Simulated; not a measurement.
# Nudged elastic band run: BBrH$_{4}$

Input:

```yaml
crystal:
  periodic: [false, false, false]
  atoms:
    - { symbol: B, position_ang: [0.001416, 0.043011, 0.085319] }
    - { symbol: H, position_ang: [-0.00516, 0.440358, 1.238738] }
    - { symbol: H, position_ang: [1.050272, 0.045983, -0.490666] }
    - { symbol: H, position_ang: [-1.051958, -0.025235, -0.478242] }
    - { symbol: Br, position_ang: [0.089345, -2.421438, 0.834583] }
    - { symbol: H, position_ang: [0.052086, -1.167978, 1.599469] }
basis:
  gaussian: { orbitals: def2-TZVP }
hamiltonian:
  xc: pbe
neb:
  order_check: false
  images: 7
  f_tol: 0.03
  max_iterations: 60
  optimiser: lbfgs
  climbing: true
  final_atoms:
    - { symbol: B, position_ang: [0.02419991, -0.73662336, -0.51247198] }
    - { symbol: H, position_ang: [-0.00879763, 0.67440954, 2.24504467] }
    - { symbol: H, position_ang: [1.0629606, -0.150978, -0.5905926] }
    - { symbol: H, position_ang: [-1.05202351, -0.22130504, -0.57810922] }
    - { symbol: Br, position_ang: [0.08826415, -2.62401616, -0.29104008] }
    - { symbol: H, position_ang: [0.02139749, -0.02678598, 2.51637021] }
  initial_path:
    images:
      - { positions_ang: [[0.001416, 0.043011, 0.085319], [-0.00516, 0.440358, 1.238738], [1.050272, 0.045983, -0.490666], [-1.051958, -0.025235, -0.478242], [0.089345, -2.421438, 0.834583], [0.052086, -1.167978, 1.599469]] }
      - { positions_ang: [[0.00028056, 0.0306005, 0.06222152], [-0.00396887, 0.33397353, 1.31224781], [1.04428086, 0.03190437, -0.51897533], [-1.04763567, -0.02380283, -0.50871181], [0.093487, -2.36962349, 0.81630253], [0.04955712, -1.08835109, 1.62611629]] }
      - { positions_ang: [[-0.00085487, 0.01819001, 0.03912403], [-0.00277774, 0.22758906, 1.38575762], [1.03828972, 0.01782574, -0.54728466], [-1.04331334, -0.02237065, -0.53918162], [0.097629, -2.31780899, 0.79802205], [0.04702824, -1.00872417, 1.65276358]] }
      - { positions_ang: [[-0.00199031, 0.00577951, 0.01602655], [-0.00158661, 0.12120459, 1.45926743], [1.03229857, 0.00374711, -0.57559399], [-1.03899101, -0.02093848, -0.56965143], [0.10177099, -2.26599448, 0.77974158], [0.04449936, -0.92909726, 1.67941087]] }
      - { positions_ang: [[-0.00312575, -0.00663098, -0.00707094], [-0.00039548, 0.01482012, 1.53277723], [1.02630743, -0.01033152, -0.60390332], [-1.03466868, -0.0195063, -0.60012124], [0.10591299, -2.21417997, 0.76146111], [0.04197048, -0.84947035, 1.70605816]] }
      - { positions_ang: [[0.00370567, -0.18912908, -0.1334212], [-0.00249602, 0.17971748, 1.71084409], [1.03547072, -0.04549314, -0.60057564], [-1.03900739, -0.06995599, -0.59461824], [0.10150078, -2.31663902, 0.49833581], [0.03682723, -0.64379925, 1.90863617]] }
      - { positions_ang: [[0.01053708, -0.37162717, -0.25977146], [-0.00459655, 0.34461483, 1.88891095], [1.04463401, -0.08065476, -0.59724796], [-1.04334609, -0.12040567, -0.58911523], [0.09708857, -2.41909807, 0.23521051], [0.03168399, -0.43812816, 2.11121418]] }
      - { positions_ang: [[0.01736849, -0.55412527, -0.38612172], [-0.00669709, 0.50951219, 2.06697781], [1.0537973, -0.11581638, -0.59392028], [-1.0476848, -0.17085536, -0.58361222], [0.09267636, -2.52155712, -0.02791478], [0.02654074, -0.23245707, 2.31379219]] }
      - { positions_ang: [[0.02419991, -0.73662336, -0.51247198], [-0.00879763, 0.67440954, 2.24504467], [1.0629606, -0.150978, -0.5905926], [-1.05202351, -0.22130504, -0.57810922], [0.08826415, -2.62401616, -0.29104008], [0.02139749, -0.02678598, 2.51637021]] }
```

Run as:

```bash
$ dft run input.yaml --threads 2 --pin off --max-ram 3072MiB --backend cpu --events-out ev --progress --plain --runs-dir out
```

Output, in part (warnings, iteration lines, the closing report on the highest movable image, with atoms numbered from 0):

```
NEB end point (image 0): max|allowed force component| = 1.171e-2 eV/Å (the criterion of neb.relax_end_points is 1.000e-2)
NEB end point (image 8): max|allowed force component| = 1.786e-2 eV/Å (the criterion of neb.relax_end_points is 1.000e-2)
NEB iter   1: max|band force component| = 3.536e0 eV/Å  barrier→ = 1.2488 eV  barrier← = 1.9472 eV  Δτ_max = 0.0517 Å  (229 SCF iters)
NEB iter   2: max|band force component| = 2.603e0 eV/Å  barrier→ = 0.9803 eV  barrier← = 1.6787 eV  Δτ_max = 0.1671 Å  (203 SCF iters)
NEB iter   3: max|band force component| = 2.240e0 eV/Å  barrier→ = 0.4759 eV  barrier← = 1.1743 eV  Δτ_max = 0.0787 Å  (218 SCF iters)
NEB iter   4: max|band force component| = 1.779e0 eV/Å  barrier→ = 0.2556 eV  barrier← = 0.9540 eV  Δτ_max = 0.2000 Å  (200 SCF iters)
NEB iter   5: max|band force component| = 1.592e0 eV/Å  barrier→ = 0.0288 eV  barrier← = 0.7271 eV  Δτ_max = 0.2000 Å  (202 SCF iters)
NEB iter   6: max|band force component| = 7.552e0 eV/Å  barrier→ = 0.0092 eV  barrier← = 0.7076 eV  Δτ_max = 0.1114 Å  (199 SCF iters)
NEB iter   7: max|band force component| = 2.245e0 eV/Å  barrier→ = 0.0073 eV  barrier← = 0.7057 eV  Δτ_max = 0.0200 Å  (195 SCF iters)
NEB iter   8: max|band force component| = 1.391e0 eV/Å  barrier→ = 0.0060 eV  barrier← = 0.7043 eV  Δτ_max = 0.0489 Å  (198 SCF iters)
NEB iter   9: max|band force component| = 1.779e0 eV/Å  barrier→ = 0.0000 eV  barrier← = 0.6984 eV  Δτ_max = 0.0259 Å  (198 SCF iters)
NEB iter  10: max|band force component| = 3.460e-1 eV/Å  barrier→ = -0.0014 eV  barrier← = 0.6970 eV  CI = image 1  Δτ_max = 0.0057 Å  (198 SCF iters)
NEB iter  11: max|band force component| = 3.241e-1 eV/Å  barrier→ = -0.0024 eV  barrier← = 0.6960 eV  CI = image 1  Δτ_max = 0.0908 Å  (193 SCF iters)
NEB iter  12: max|band force component| = 3.826e-1 eV/Å  barrier→ = -0.0108 eV  barrier← = 0.6876 eV  CI = image 1  Δτ_max = 0.0057 Å  (195 SCF iters)
NEB iter  13: max|band force component| = 2.249e-1 eV/Å  barrier→ = -0.0107 eV  barrier← = 0.6877 eV  CI = image 1  Δτ_max = 0.0210 Å  (191 SCF iters)
NEB iter  14: max|band force component| = 4.114e-1 eV/Å  barrier→ = -0.0099 eV  barrier← = 0.6885 eV  CI = image 1  Δτ_max = 0.0060 Å  (202 SCF iters)
NEB iter  15: max|band force component| = 1.335e-1 eV/Å  barrier→ = -0.0098 eV  barrier← = 0.6886 eV  CI = image 1  Δτ_max = 0.0064 Å  (176 SCF iters)
NEB iter  16: max|band force component| = 2.373e-1 eV/Å  barrier→ = -0.0094 eV  barrier← = 0.6890 eV  CI = image 1  Δτ_max = 0.0035 Å  (201 SCF iters)
NEB iter  17: max|band force component| = 1.423e-1 eV/Å  barrier→ = -0.0092 eV  barrier← = 0.6892 eV  CI = image 1  Δτ_max = 0.0102 Å  (157 SCF iters)
NEB iter  18: max|band force component| = 3.496e-1 eV/Å  barrier→ = -0.0085 eV  barrier← = 0.6899 eV  CI = image 1  Δτ_max = 0.0051 Å  (204 SCF iters)
NEB iter  19: max|band force component| = 1.310e-1 eV/Å  barrier→ = -0.0083 eV  barrier← = 0.6900 eV  CI = image 1  Δτ_max = 0.0048 Å  (156 SCF iters)
NEB iter  20: max|band force component| = 1.891e-1 eV/Å  barrier→ = -0.0080 eV  barrier← = 0.6903 eV  CI = image 1  Δτ_max = 0.0028 Å  (160 SCF iters)
NEB iter  21: max|band force component| = 1.304e-1 eV/Å  barrier→ = -0.0079 eV  barrier← = 0.6905 eV  CI = image 1  Δτ_max = 0.0100 Å  (152 SCF iters)
NEB iter  22: max|band force component| = 3.216e-1 eV/Å  barrier→ = -0.0073 eV  barrier← = 0.6911 eV  CI = image 1  Δτ_max = 0.0047 Å  (198 SCF iters)
NEB iter  23: max|band force component| = 1.187e-1 eV/Å  barrier→ = -0.0071 eV  barrier← = 0.6912 eV  CI = image 1  Δτ_max = 0.0038 Å  (152 SCF iters)
NEB iter  24: max|band force component| = 1.536e-1 eV/Å  barrier→ = -0.0069 eV  barrier← = 0.6915 eV  CI = image 1  Δτ_max = 0.0022 Å  (150 SCF iters)
NEB iter  25: max|band force component| = 1.167e-1 eV/Å  barrier→ = -0.0068 eV  barrier← = 0.6916 eV  CI = image 1  Δτ_max = 0.0099 Å  (141 SCF iters)
NEB iter  26: max|band force component| = 2.945e-1 eV/Å  barrier→ = -0.0062 eV  barrier← = 0.6922 eV  CI = image 1  Δτ_max = 0.0043 Å  (191 SCF iters)
NEB iter  27: max|band force component| = 1.067e-1 eV/Å  barrier→ = -0.0061 eV  barrier← = 0.6923 eV  CI = image 1  Δτ_max = 0.0031 Å  (146 SCF iters)
NEB iter  28: max|band force component| = 1.261e-1 eV/Å  barrier→ = -0.0059 eV  barrier← = 0.6924 eV  CI = image 1  Δτ_max = 0.0018 Å  (145 SCF iters)
NEB iter  29: max|band force component| = 1.042e-1 eV/Å  barrier→ = -0.0059 eV  barrier← = 0.6925 eV  CI = image 1  Δτ_max = 0.0097 Å  (138 SCF iters)
NEB iter  30: max|band force component| = 2.685e-1 eV/Å  barrier→ = -0.0053 eV  barrier← = 0.6931 eV  CI = image 1  Δτ_max = 0.0039 Å  (189 SCF iters)
NEB iter  31: max|band force component| = 9.538e-2 eV/Å  barrier→ = -0.0052 eV  barrier← = 0.6931 eV  CI = image 1  Δτ_max = 0.0026 Å  (145 SCF iters)
NEB iter  32: max|band force component| = 1.049e-1 eV/Å  barrier→ = -0.0051 eV  barrier← = 0.6933 eV  CI = image 1  Δτ_max = 0.0015 Å  (144 SCF iters)
NEB iter  33: max|band force component| = 9.289e-2 eV/Å  barrier→ = -0.0050 eV  barrier← = 0.6933 eV  CI = image 1  Δτ_max = 0.0094 Å  (135 SCF iters)
NEB iter  34: max|band force component| = 2.444e-1 eV/Å  barrier→ = -0.0045 eV  barrier← = 0.6938 eV  CI = image 1  Δτ_max = 0.0036 Å  (187 SCF iters)
NEB iter  35: max|band force component| = 8.496e-2 eV/Å  barrier→ = -0.0045 eV  barrier← = 0.6939 eV  CI = image 1  Δτ_max = 0.0022 Å  (141 SCF iters)
NEB iter  36: max|band force component| = 8.804e-2 eV/Å  barrier→ = -0.0044 eV  barrier← = 0.6940 eV  CI = image 1  Δτ_max = 0.0013 Å  (143 SCF iters)
NEB iter  37: max|band force component| = 8.263e-2 eV/Å  barrier→ = -0.0043 eV  barrier← = 0.6941 eV  CI = image 1  Δτ_max = 0.0090 Å  (133 SCF iters)
NEB iter  38: max|band force component| = 2.226e-1 eV/Å  barrier→ = -0.0039 eV  barrier← = 0.6945 eV  CI = image 1  Δτ_max = 0.0032 Å  (187 SCF iters)
NEB iter  39: max|band force component| = 7.533e-2 eV/Å  barrier→ = -0.0038 eV  barrier← = 0.6946 eV  CI = image 1  Δτ_max = 0.0019 Å  (139 SCF iters)
NEB iter  40: max|band force component| = 7.449e-2 eV/Å  barrier→ = -0.0037 eV  barrier← = 0.6947 eV  CI = image 1  Δτ_max = 0.0144 Å  (140 SCF iters)
NEB iter  41: max|band force component| = 2.869e-1 eV/Å  barrier→ = -0.0031 eV  barrier← = 0.6953 eV  CI = image 1  Δτ_max = 0.0043 Å  (199 SCF iters)
NEB iter  42: max|band force component| = 6.353e-2 eV/Å  barrier→ = -0.0030 eV  barrier← = 0.6953 eV  CI = image 1  Δτ_max = 0.0013 Å  (144 SCF iters)
NEB iter  43: max|band force component| = 6.235e-2 eV/Å  barrier→ = -0.0030 eV  barrier← = 0.6954 eV  CI = image 1  Δτ_max = 0.0113 Å  (135 SCF iters)
NEB iter  44: max|band force component| = 2.338e-1 eV/Å  barrier→ = -0.0025 eV  barrier← = 0.6959 eV  CI = image 1  Δτ_max = 0.0034 Å  (200 SCF iters)
NEB iter  45: max|band force component| = 5.318e-2 eV/Å  barrier→ = -0.0025 eV  barrier← = 0.6959 eV  CI = image 1  Δτ_max = 0.0011 Å  (143 SCF iters)
NEB iter  46: max|band force component| = 5.273e-2 eV/Å  barrier→ = -0.0024 eV  barrier← = 0.6959 eV  CI = image 1  Δτ_max = 0.0137 Å  (131 SCF iters)
NEB iter  47: max|band force component| = 2.156e-1 eV/Å  barrier→ = -0.0019 eV  barrier← = 0.6965 eV  CI = image 1  Δτ_max = 0.0032 Å  (202 SCF iters)
NEB iter  48: max|band force component| = 4.352e-2 eV/Å  barrier→ = -0.0019 eV  barrier← = 0.6965 eV  CI = image 1  Δτ_max = 0.0009 Å  (147 SCF iters)
NEB iter  49: max|band force component| = 4.196e-2 eV/Å  barrier→ = -0.0018 eV  barrier← = 0.6965 eV  CI = image 1  Δτ_max = 0.0062 Å  (132 SCF iters)
NEB iter  50: max|band force component| = 1.305e-1 eV/Å  barrier→ = -0.0016 eV  barrier← = 0.6968 eV  CI = image 1  Δτ_max = 0.0019 Å  (175 SCF iters)
NEB iter  51: max|band force component| = 3.528e-2 eV/Å  barrier→ = -0.0016 eV  barrier← = 0.6968 eV  CI = image 1  Δτ_max = 0.0010 Å  (137 SCF iters)
NEB iter  52: max|band force component| = 3.608e-2 eV/Å  barrier→ = -0.0016 eV  barrier← = 0.6968 eV  CI = image 1  Δτ_max = 0.0006 Å  (136 SCF iters)
NEB iter  53: max|band force component| = 3.550e-2 eV/Å  barrier→ = -0.0015 eV  barrier← = 0.6968 eV  CI = image 1  Δτ_max = 0.0062 Å  (124 SCF iters)
NEB iter  54: max|band force component| = 1.246e-1 eV/Å  barrier→ = -0.0013 eV  barrier← = 0.6971 eV  CI = image 1  Δτ_max = 0.0018 Å  (184 SCF iters)
NEB iter  55: max|band force component| = 3.029e-2 eV/Å  barrier→ = -0.0013 eV  barrier← = 0.6971 eV  CI = image 1  Δτ_max = 0.0008 Å  (132 SCF iters)
NEB iter  56: max|band force component| = 3.036e-2 eV/Å  barrier→ = -0.0013 eV  barrier← = 0.6971 eV  CI = image 1  Δτ_max = 0.0005 Å  (130 SCF iters)
NEB iter  57: max|band force component| = 2.968e-2 eV/Å  barrier→ = -0.0012 eV  barrier← = 0.6971 eV  CI = image 1  Δτ_max = 0.0000 Å  (311 SCF iters)
Total energy: -70774.81195681 eV, -2600.9263665222 hartree
Atom 0 at     0.002194     0.024739     0.094392 Å, force     0.000132    -0.007690     0.003729 eV/Å
Atom 1 at    -0.004420     0.421243     1.251648 Å, force     0.000388    -0.008891     0.006189 eV/Å
Atom 2 at     1.052149     0.040762    -0.478557 Å, force     0.000843    -0.003254     0.005316 eV/Å
Atom 3 at    -1.053108    -0.030403    -0.466193 Å, force    -0.000374    -0.003288     0.005533 eV/Å
Atom 4 at     0.089083    -2.416274     0.831999 Å, force     0.000012     0.002251     0.000414 eV/Å
Atom 5 at     0.050103    -1.125367     1.555913 Å, force    -0.001000     0.020872    -0.021181 eV/Å
Dipole moment:     0.003269    -0.068970     0.153000 e Å
```

The run converged. The highest image is an end point: on this band no image between the ends rises above it. The orbitals stay closed-shell, which can raise the energy where a bond breaks towards radicals; this wasn't checked here.

Final band (atoms are numbered from 1 in the order of the input):

| image | path coordinate (Å) | energy (kcal/mol) | B1–H2 (Å) | Br5–H6 (Å) | B1–Br5 (Å) |
| --- | --- | --- | --- | --- | --- |
| 0 | 0.00 | 0.0 | 1.22 | 1.47 | 2.58 |
| 1 | 0.07 | 0.0 | 1.22 | 1.48 | 2.55 |
| 2 | 0.50 | -2.5 | 1.28 | 1.68 | 2.28 |
| 3 | 0.92 | -10.8 | 1.41 | 2.08 | 2.06 |
| 4 | 1.34 | -13.1 | 1.67 | 2.52 | 1.97 |
| 5 | 1.75 | -14.2 | 2.09 | 2.82 | 1.93 |
| 6 | 2.16 | -15.4 | 2.50 | 3.07 | 1.91 |
| 7 | 2.57 | -15.9 | 2.83 | 3.37 | 1.90 |
| 8 | 2.97 | -16.1 | 3.10 | 3.83 | 1.90 |

Run time: 9 min on 2 threads of Intel(R) Xeon(R) Platinum 8259CL CPU @ 2.50GHz (Skylake/Cascade Lake), with other jobs on the host, peak memory 0.16 GiB.
